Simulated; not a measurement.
Values are calculated unless marked as measured or tabulated.
All-electron atom: Es- in [Rn] 5f12 7s2. Code: a radial shooting solver on a logarithmic mesh with Libxc functionals. Model: scalar-relativistic Kohn-Sham, r2SCAN, spin-unpolarised, spherical densities, finite nucleus; meta-GGA in the generalised Kohn-Sham scheme; Fermi nuclear charge, rms radius 5.85 fm (estimated from 0.836 A^(1/3) + 0.57 fm); hard spherical wall at 3.5 bohr.

Normalised radial functions P(r) = r R(r), r in bohr:

```
   r/bohr * 7p (the largest magnitude, 0.739, reaches the edge; | marks zero)
0.0005069                             *
0.0007745                             *
 0.001174                             *
 0.001794                             *
  0.00272                             *
 0.004156                             |*
  0.00635                             | *
 0.009626                             |  *
  0.01471                             |   *
  0.02248                             |     *
  0.03407                             |    *
  0.05207                             |*
  0.07893                       *     |
   0.1206                       *     |
   0.1843                             |     *
   0.2794                             |        *
   0.4269                  *          |
   0.6523                   *         |
   0.9888                             |                   *
    1.511                             |               *
     2.29  *                          |
      3.5                             *
```

7p (empty): eigenvalue 49.344 eV, 5 radial nodes at r = 0.0539, 0.152, 0.345, 0.752, 1.78 bohr, <r> = 2.16 bohr, 90 % of the charge inside 2.98 bohr.

Time and hardware: the run behind this needed 0.2 s (wall time) on one thread (processor not recorded).
